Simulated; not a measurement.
Species: Np+. Configuration: [Rn] 5f4 7s1 7p1 (not the ground configuration). All-electron calculation, Dirac Kohn-Sham, PBE, spin-unpolarised, spherical densities, point nucleus; open shells fill j = l - 1/2 first. Program: a radial shooting solver on a logarithmic mesh with Libxc functionals.

Normalised radial functions P(r) = r R(r) (large component), r in bohr:

```
   r/bohr * 6s1/2, o 5f7/2 (the largest magnitude, 1.01, reaches the edge; | marks zero, & curves that meet)
 0.001981                             o  *
  0.00275                             o  *
 0.003817                             o  *
 0.005257                             o   *
 0.007297                             o  *
  0.01013                             o *
  0.01406                             &
  0.01937                           * o
  0.02688                         *   o
  0.03732                        *    o
   0.0518                          *  |o
  0.07134                             | o*
  0.09904                             |   o  *
   0.1375                             |   *   o
   0.1908                       *     |          o
   0.2628                   *         |          o
   0.3648                             | *  o
   0.5065                       o     |              *
   0.7031           o                 |     *
    0.976     o      *                |
    1.344  *    o                     |
    1.866           *  o              |
     2.59                     o *     |
    3.596                         o  *|
    4.952                            o*
    6.874                             &
    9.542                             &
    13.25                             &
```

6s1/2: eigenvalue -58.005 eV, 5 radial nodes at r = 0.0151, 0.0622, 0.160, 0.352, 0.764 bohr, <r> = 1.44 bohr, 90 % of the charge inside 2.04 bohr. 5f7/2 (empty): eigenvalue -11.870 eV, 1 radial node at r = 0.432 bohr, <r> = 1.41 bohr, 90 % of the charge inside 2.28 bohr.

The run behind this took 0.23 s (wall time) on one thread of Arm Neoverse V2. The host was shared with other jobs, which can slow a run.
